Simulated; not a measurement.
Total energies of [Mn(C5H4Me)2]+ (C12H14Mn⁺) from the program at PBE-D4/def2-TZVP, gas phase (1 Eh = 27.2114 eV = 2625.5 kJ/mol). The reference geometry is relaxed at PBE-D4/def2-SVP.

```xyz
27

Mn    0.001    0.003    0.002
C     1.290   -1.287    1.250
C     1.001   -1.869    2.594
C     1.001   -1.889   -0.022
C     1.470   -1.019   -1.069
C     2.033    0.152   -0.442
C     1.901   -0.014    0.983
H     0.841   -1.088    3.362
H     1.878   -2.472    2.917
H     0.128   -2.549    2.576
H     0.495   -2.854   -0.168
H     1.418   -1.218   -2.148
H     2.489    1.009   -0.954
H     2.210    0.714    1.745
C    -1.291    1.285   -1.251
C    -1.004    1.858   -2.600
C    -1.903    0.014   -0.975
C    -2.031   -0.144    0.451
C    -1.466    1.030    1.070
C    -0.998    1.894    0.017
H    -0.141    2.550   -2.585
H    -1.889    2.445   -2.932
H    -0.831    1.073   -3.360
H    -2.213   -0.718   -1.733
H    -2.486   -0.998    0.969
H    -1.412    1.235    2.147
H    -0.492    2.859    0.155
```

| state | geometry | energy (Eh) |
| --- | --- | --- |
| charge 1 triplet | reference | -1615.88664 |
| charge 2 quartet | reference | -1615.45889 |
| charge 0 doublet | reference | -1616.10052 |
| charge 1 quintet | relaxed at PBE-D4/def2-SVP | -1615.84945 |

Single mean-field runs in def2-TZVP are fitted with def2-universal-jkfit.

(1) Work out the vertical ionisation energy to the quartet.

(2) Work out the vertical electron affinity, to the doublet.

(3) Give the fundamental gap IE − EA, the Mulliken electronegativity (IE + EA)/2 and the hardness (IE − EA)/2.

(4) Which of the charge 1 states is lowest, and how far above it are the others?

(1) E(charge 2 quartet) − E(charge 1 triplet) = -1615.45889 − (-1615.88664) = 0.42775 Eh = 11.64 eV. For comparison, −ε of the highest occupied level of the spin that leaves is 8.98 eV at this level, 2.66 eV less.

(2) E(charge 1 triplet) − E(charge 0 doublet) = -1615.88664 − (-1616.10052) = 0.21388 Eh = 5.82 eV.

(3) From the values in Eh: IE − EA = 0.42775 − 0.21388 = 0.21387 Eh = 5.82 eV; (IE + EA)/2 = 8.73 eV; (IE − EA)/2 = 2.91 eV.

(4) The triplet. quintet: -1615.84945 − (-1615.88664) = 0.03719 Eh = 97.6 kJ/mol.

  The singlet lies 1.29 eV above the triplet at this level but is left out (at the level of its geometry, an occupied level 0.19 eV above an empty one).

Timing: 4 timed runs behind this (PBE-D4/def2-TZVP single point; inputs of 27 atoms) needed 5.5 to 8.5 s of wall time each, on one NVIDIA H100 GPU, with 2 threads of AMD EPYC 7R13. Launch command: `dft run in.yaml --threads 2 --pin off --events-out ev --progress --plain --max-ram 32768MiB --backend cuda --devices 0, --max-vram 18GiB`. The hosts and some GPUs were shared with other jobs. The program was a development build.
